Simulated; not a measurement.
The gradient vanishes at this geometry of [LaCl2]+.

```xyz
3

La     0.0000     0.0000     0.0000
Cl     0.0000     0.0000     2.5695
Cl     0.0000     0.0000    -2.5695
```
Charge +1, spin multiplicity 1.

Task: Is this stationary point a minimum or a saddle point for PBE/def2-TZVP with def2 ECPs, restricted? Give the evidence from the Hessian.

Result: Saddle of order 2, 90i, 90i cm⁻¹. Modes (cm⁻¹): 90i, 90i, 332, 361. The lowest imaginary mode moves mainly Cl2, Cl3, La1. Stepping along it and relaxing lowers the energy by 15.6 kcal/mol: the bonds are kept, in a shape that is bent, 106° (that point against this one: Cl–La 2.51 against 2.57 Å; sorted bond angles differing by up to 74°), and the point group is then C2v (minimum). Spin–orbit coupling is left out, which matters for heavy atoms.
